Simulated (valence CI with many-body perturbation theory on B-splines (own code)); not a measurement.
Questions on Pa75+

Method: valence CI with perturbative core correlation (CI+MBPT): six valence electrons over a frozen Dirac-Fock core [Ne], radial functions for each j: 9 s, 9 p, 8 d, 6 f, 3 g, 1 h, with the one-electron correlation potential Σ1, the two-electron term Σ2, the three-electron term Σ3, Breit, model QED; selected CI, second order for the rest, scaled by the run's own slope (own B-spline code, finite nucleus).

The last digits are not significant, and no measured levels were compared; by estimate large intervals hold to a few tenths of a per cent, small ones and those within an open d or f shell to about a per cent. Among the levels kept, up to 1200 cm⁻¹ of a level comes from second order outside the variational space, and about a tenth of that is noise between levels of different J, which matters for small intervals.

Levels are named by their leading jj configuration (3d3/2^4 stands for four electrons in 3d with j = 3/2), which in mixed levels can hold well under half, so a name can repeat and another be missing.

Rates and lifetimes use the calculated energies. Strong lines usually hold to 10 to 20 %, long lifetimes can be off by a factor of two.

Problem. What is the ground level?

Solution. (3s^2 3p1/2^2 3p3/2^2) J=2, composition 67 % 3s2 3p4 3P + 32 % 3s2 3p4 1D, g = 1.317.

Problem. How well does LS coupling describe the low levels?

Solution. Among the lowest 20 levels the leading LS term, summed over configurations, holds 45 % on average. For single configurations the figures are 45 % in LS and 99 % in jj coupling. Terms mix most in the J = 2 level at 8826.1 × 10³ cm⁻¹, where the leading one holds 22 %.

Problem. Name the longest-lived excited levels whose lifetime is computed, and their main decay.

Solution. (3s^2 3p1/2^2 3p3/2 3d3/2) J=0 at 2578.2 × 10³ cm⁻¹ lives 414 ms, mostly by M2 to (3s^2 3p1/2^2 3p3/2^2) J=2; (3s^2 3p1/2^2 3p3/2^2) J=0 at 209.66 × 10³ cm⁻¹ lives 46.4 ms, mostly by E2 to (3s^2 3p1/2^2 3p3/2^2) J=2; (3s^2 3p1/2^2 3p3/2 3d5/2) J=4 at 4203.8 × 10³ cm⁻¹ lives 20.8 ns, mostly by M1 to (3s^2 3p1/2^2 3p3/2 3d3/2) J=3.

Problem. What is the ionisation energy?

Solution. 9792.4 eV; NIST lists 9790 ± 100 eV (theoretical).

Problem. What are the static dipole polarisabilities of the lowest levels?

Solution. (3s^2 3p1/2^2 3p3/2^2) J=2 0.00112; (3s^2 3p1/2^2 3p3/2^2) J=0 0.00112 bohr³, of which the core gives 1.69e-05.

The calculation behind this took 6.9 min on one thread of Intel Xeon at 2.3 GHz. The host was shared, so the time is rough.
